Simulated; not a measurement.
Computed with an electronic-structure code on PBE0-D4/def2-TZVP structures; ΔE is electronic, products minus reactants. CBS: MP2 limit from def2 TZ/QZ plus the TZ coupled-cluster correction, frozen cores. This one scheme is used for every species. DFT in def2-TZVPP. B3LYP here is the variant with VWN-RPA as its local correlation; programs differ in this. One conformer a species, not always the lowest.

Consider the substitution at a C–O bond: `C=COB(C)S` + `O=CO` → `C=COC=O` + `CB(O)S`.

```
             level  ΔE (kcal/mol)  difference from CCSD(T)/CBS
            PBE-D4            3.4                          0.6
         r2SCAN-D4            3.2                          0.4
           PBE0-D4            3.5                          0.7
          B3LYP-D4            3.4                          0.6
           ωB97X-V            3.1                          0.3
           ωB97M-V            3.1                          0.3
            B2PLYP            3.0                          0.2
               PBE            3.2                          0.4
            r2SCAN            3.0                          0.2
              PBE0            3.3                          0.5
             B3LYP            3.1                          0.3
     HF/def2-TZVPP            3.3                          0.5
    MP2/def2-TZVPP            3.1                          0.3
SCS-MP2/def2-TZVPP            3.1                          0.3
   CCSD/def2-TZVPP            3.1                          0.3
CCSD(T)/def2-TZVPP            3.0                          0.2
     HF/def2-QZVPP            3.3                          0.5
    MP2/def2-QZVPP            2.9                          0.1
SCS-MP2/def2-QZVPP            2.9                          0.1
      HF/CBS(def2)            3.3                          0.5
     MP2/CBS(def2)            2.8                          0.0
    CCSD/CBS(def2)            2.9                          0.1
       CCSD(T)/CBS            2.8                            0
```

Largest T1 diagnostic among the species: 0.016.

CCSD(T)/CBS has its own doubt, a few kJ/mol and more with outer-core shells, so smaller differences from it don't rank the levels.

Wall times of runs on species here (5 to 13 atoms): PBE-D4/def2-TZVPP single point (4 runs), 1.4 to 2.9 s each on 2 to 4 threads; B3LYP-D4/def2-TZVPP single point (4 runs), 2 to 4.7 s each on 2 to 4 threads; B97M-V/def2-TZVPP single point (3 runs), 3.7 to 11 s each on 2 threads; PBE0-D4/def2-TZVP relaxation (4 runs), 11 to 35 s each on 2 to 4 threads; CCSD(T)/def2-TZVPP single point (4 runs), 11 s to 6.3 min each on 2 to 4 threads; CCSD(T)/def2-QZVPP single point, 8 min on 2 threads. They ran on various AMD EPYC, Arm Neoverse and Intel Xeon processors (where recorded). Some hosts were shared, so the times are rough. The program was a development build.
